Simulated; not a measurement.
`B[SiH](C)[SiH3]` + H₂S → `B[SiH](C)S` + SiH₄ at 400 K and 1 bar (cleavage of the Si–Si bond).

Program: an electronic-structure code. Geometries: PBE0-D4/def2-TZVP. ΔE: electronic, gas phase. CBS: MP2 limit from def2 TZ/QZ plus the TZ coupled-cluster correction, frozen cores. This one scheme is used for every species. Each species was taken in one conformer, which may not be the lowest.

```json
{"species": "`B[SiH](C)[SiH3]`", "CCSD(T)/CBS energy (Eh)": "-646.38404", "H − E (kJ/mol)": "276.9", "S (J/(mol·K))": "414.7"}
{"species": "H₂S", "CCSD(T)/CBS energy (Eh)": "-398.97279", "H − E (kJ/mol)": "53.4", "S (J/(mol·K))": "215.9"}
{"species": "`B[SiH](C)S`", "CCSD(T)/CBS energy (Eh)": "-753.91453", "H − E (kJ/mol)": "232.8", "S (J/(mol·K))": "392.1"}
{"species": "SiH₄", "CCSD(T)/CBS energy (Eh)": "-291.46306", "H − E (kJ/mol)": "96.9", "S (J/(mol·K))": "218.6"}
```

H − E and S are ideal-gas, rigid-rotor, harmonic terms from PBE0-D4/def2-TZVP, for one conformer and one mirror image of each species. 1 Eh = 2625.50 kJ/mol, R = 8.31446 J/(mol·K).

Q: By hand: ΔE, ΔH, ΔS and ΔG.

A: ΔE = (-753.91453) + (-291.46306) − (-646.38404) − (-398.97279) = -0.02076 Eh = -54.5 kJ/mol. Δ(H − E) = 232.8 + 96.9 − 276.9 − 53.4 = -0.6, so ΔH = -55.1 kJ/mol. ΔS = 392.1 + 218.6 − 414.7 − 215.9 = -19.9 J/(mol·K). ΔG = -55.1 − 400 × (-19.9)/1000 = -47.1 kJ/mol.

Q: By hand: the equilibrium constant, and the temperature at which ΔG would vanish if ΔH and ΔS stayed fixed.

A: log₁₀ K = −ΔG/(RT ln 10) = 6.2. ΔG = 0 at ΔH/ΔS = 2769 K, far beyond where these terms or the molecules hold.

ΔH outweighs TΔS. A doubt of 5 kJ/mol in ΔE shifts log₁₀ K by 0.7 here. Other conformers and mirror images would add mixing entropy, several J/(mol·K) or more a flexible species. These are equilibria of isolated gas molecules and say nothing of rates. Largest T1 diagnostic: 0.013 (customary marks: 0.02 for closed shells, 0.045 for open ones).

Wall times of runs on species here (3 to 13 atoms): PBE0-D4/def2-TZVP relaxation (4 runs), 0.6 s to 1.8 min each; PBE0-D4/def2-TZVP vibrational analysis (4 runs), 2.9 s to 5.8 min each. They ran on 2 to 4 threads of Arm Neoverse N1 or Arm Neoverse V1 (where recorded). Some hosts were shared, so the times are rough. The program was a development build.
